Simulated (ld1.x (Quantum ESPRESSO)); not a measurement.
# hydrogen (H): TM semilocal pseudisation with PBE, non-relativistic reference atom.

The input file (ld1.x (Quantum ESPRESSO) 7.5):

```
&input
   title='H', zed=1., rel=0, dft='PBE', iswitch=3,
   config='1s1 2p-2',
   nld=2, rlderiv=0.70, eminld=-2.0, emaxld=5.0, deld=0.02
 /
 &inputp
   pseudotype=1, tm=.true., lloc=0,
   nlcc=.false.,
   file_pseudopw='H.pp', file_wfcaegen='ae.wfc', file_wfcncgen='nc.wfc'
 /
2
2P  2  1  -2.00   0.35  0.60  0.60  0.0
1S  1  0   1.00   0.00  0.65  0.65  0.0
 &test
   configts(1)='1s1'
 /
```

Command:

```bash
ld1.x < H.in > H.out
```

The program printed (shortened: banner, matrices, multipoles, cross overlaps and the repeated all-electron block are left out):

```
Program LD1 v.7.5
     --------------------------- All-electron run ----------------------------

     H

     atomic number is  1.00
     dft =PBE   lsd =0 sic =0 latt =0  beta=0.20 tr2=1.0E-14
     Exchange-correlation= PBE
                           (   1   4   3   4   0   0   0)
     mesh = 929 r(mesh) =  99.48432 a.u. xmin = -7.00 dx = 0.01250
     1 Ry =  13.60569312 eV

     n l     nl                  e(Ry)          e(Ha)          e(eV)
     1 0     1S 1( 1.00)        -0.4772        -0.2386        -6.4927

     final scf error:  5.2E-15 reached in  20 iterations

     Etot =      -0.917874 Ry,      -0.458937 Ha,     -12.488311 eV

     Ekin =       0.894488 Ry,       0.447244 Ha,      12.170134 eV
     Encl =      -1.889246 Ry,      -0.944623 Ha,     -25.704507 eV
     Eh   =       0.579617 Ry,       0.289809 Ha,       7.886098 eV
     Exc  =      -0.502733 Ry,      -0.251367 Ha,      -6.840036 eV

     normalization and overlap integrals

     s(1S/1S) =  1.000000  <r> =   1.6358  <r2> =    3.6635  r(max) =   1.0253

     ------------------------ End of All-electron run ------------------------

     --------------------- Generating NC pseudopotential ---------------------

      Generating local pot.: lloc=0, matching radius rcloc =   0.6500

      Wfc   2P  rcut= 0.607  Using Troullier-Martins method

     ------------------- End of pseudopotential generation -------------------

     Computing logarithmic derivative in   0.70031
     Computing logarithmic derivative in   0.70031
     Computing the partial wave expansion
       no projector for channel:   0
     R is outside the sphere for l=    1 j= 0.00

     ---------------------- Testing the pseudopotential ----------------------

     H

     atomic number is  1.00   valence charge is  1.00
     dft =PBE   lsd =0 sic =0 latt =0  beta=0.20 tr2=1.0E-14
     mesh = 929 r(mesh) =  99.48432 xmin = -7.00 dx = 0.01250

     n l     nl             e AE (Ry)        e PS (Ry)    De AE-PS (Ry)
     1 0     1S   1( 1.00)       -0.47720       -0.47720        0.00000

     eps = 9.5E-16  iter = 12

     Etot =      -0.917874 Ry,      -0.458937 Ha,     -12.488311 eV
     Etotps =    -0.917810 Ry,      -0.458905 Ha,     -12.487439 eV

     Ekin =       0.888897 Ry,       0.444448 Ha,      12.094058 eV
     Encl =      -1.883700 Ry,      -0.941850 Ha,     -25.629043 eV
     Ehrt =       0.579558 Ry,       0.289779 Ha,       7.885284 eV
     Ecxc =      -0.502564 Ry,      -0.251282 Ha,      -6.837737 eV

     ---------------------- End of pseudopotential test ----------------------
```

Generation and configuration tests took about 0.24 s on one core of a shared server CPU.

Transferability test of the new file with ld1.x, input:

```
&input
   title='H', zed=1., rel=0, dft='PBE', iswitch=2,
   config='1s1 2p-2'
 /
 &test
   file_pseudo='H.pp', nconf=2,
   configts(1)='1s1',
   configts(2)='1s0.5'
 /
```

```bash
ld1.x < H.test.in > H.test.out
```

Pseudopotential blocks of its output, shortened (energy terms left out):

```
     ---------------------- Testing the pseudopotential ----------------------

     n l     nl             e AE (Ry)        e PS (Ry)    De AE-PS (Ry)
     1 0     1S   1( 1.00)       -0.47720       -0.47720        0.00000

     eps = 1.0E-15  iter = 12

     Etot =      -0.917874 Ry,      -0.458937 Ha,     -12.488311 eV
     Etotps =    -0.917810 Ry,      -0.458905 Ha,     -12.487439 eV

     ---------------------- End of pseudopotential test ----------------------

          ---------------------- Testing the pseudopotential ----------------------

     n l     nl             e AE (Ry)        e PS (Ry)    De AE-PS (Ry)
     1 0     1S   1( 0.50)       -0.93202       -0.93199       -0.00003

     eps = 8.2E-16  iter = 10

     Etot =      -0.567894 Ry,      -0.283947 Ha,      -7.726585 eV
     Etotps =    -0.567834 Ry,      -0.283917 Ha,      -7.725781 eV
     dEtot_ae =       0.349980 Ry
     dEtot_ps =       0.349975 Ry,   Delta E=       0.000005 Ry

     ---------------------- End of pseudopotential test ----------------------
```
